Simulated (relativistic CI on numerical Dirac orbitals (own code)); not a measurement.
# Electric-dipole lines of Lv105+

These numbers are calculated, not measured: Dirac-Coulomb-Breit CI, KLI orbitals optimised for each configuration, model QED, unscaled Slater integrals (own radial code, finite nucleus).

Configuration list (outside the closed core [Ne]): 3s, 3p, 3d, 4s, 4p, 4d, 4f, 5s, 5p, 5d, 5f, 5g, 6s, 6p, 6d. Levels of other configurations are missing.

```tsv
λ vac (nm)	Lower	Upper	A (s⁻¹)	E lower (eV)	E upper (eV)
0.11057	3d ²D5/2 [5]	5f ²F°7/2 [19]	6.02e+14	5068.6	16281.9
0.14483	3p ²P°3/2 [3]	4d ²D5/2 [10]	8.54e+14	4085.5	12646.1
0.14958	3d ²D3/2 [4]	4f ²F°5/2 [11]	1.78e+15	4410.3	12699.3
0.15986	3d ²D5/2 [5]	4f ²F°7/2 [12]	1.76e+15	5068.6	12824.6
0.19080	3p ²P°3/2 [3]	4s ²S1/2 [6]	6.14e+14	4085.5	10583.6
0.30167	3p ²P°1/2 [2]	3d ²D3/2 [4]	1.78e+14	300.4	4410.3
0.30347	3s ²S1/2 [1]	3p ²P°3/2 [3]	2.29e+14	0.0	4085.5
0.31376	4p ²P°3/2 [8]	5d ²D5/2 [17]	1.66e+14	12238.8	16190.4
0.32154	4d ²D3/2 [9]	5f ²F°5/2 [18]	3.08e+14	12361.3	16217.2
0.34101	4d ²D5/2 [10]	5f ²F°7/2 [19]	3.25e+14	12646.1	16281.9
0.34575	4f ²F°5/2 [11]	5g ²G7/2 [20]	5.35e+14	12699.3	16285.2
0.35441	4f ²F°7/2 [12]	5g ²G9/2 [21]	5.36e+14	12824.6	16322.9
0.42407	4p ²P°3/2 [8]	5s ²S1/2 [13]	1.94e+14	12238.8	15162.5
0.58070	5p ²P°3/2 [15]	6d ²D5/2 [26]	4.72e+13	15984.1	18119.2
0.74762	4p ²P°1/2 [7]	4d ²D3/2 [9]	4.96e+13	10702.9	12361.3
0.74902	4s ²S1/2 [6]	4p ²P°3/2 [8]	5.31e+13	10583.6	12238.8
1.5064	5p ²P°1/2 [14]	5d ²D3/2 [16]	1.66e+13	15220.6	16043.7
1.5090	5s ²S1/2 [13]	5p ²P°3/2 [15]	1.68e+13	15162.5	15984.1
2.6635	6p ²P°1/2 [23]	6d ²D3/2 [25]	6.56e+12	17568.8	18034.3
2.6693	6s ²S1/2 [22]	6p ²P°3/2 [24]	6.48e+12	17536.4	18000.8
```

Terms are leading LS components. Brackets give the number of a level in order of energy, since labels repeat. The list gives strong lines, with weight on those to low levels, without lines whose two gauges differ by over a factor of 2.5. Levels whose partners in the same complex of configurations lie outside the list can be far off, and so can their lines. Rates are taken at the computed energies, electric ones in the length gauge.

At this charge energies of transitions that change n are usually good to better than 1 %, and those within a shell (Δn = 0) to a few per cent.

**Question.** From the table, what is the radiative lifetime of 5f ²F°7/2?

**Answer.** The listed rates from this level add up to about 9.27e+14 s⁻¹, 100 % of its decay; with all channels τ = 1.08e-15 s.

The calculation behind this took 0.88 s of wall time on one thread (processor not recorded).
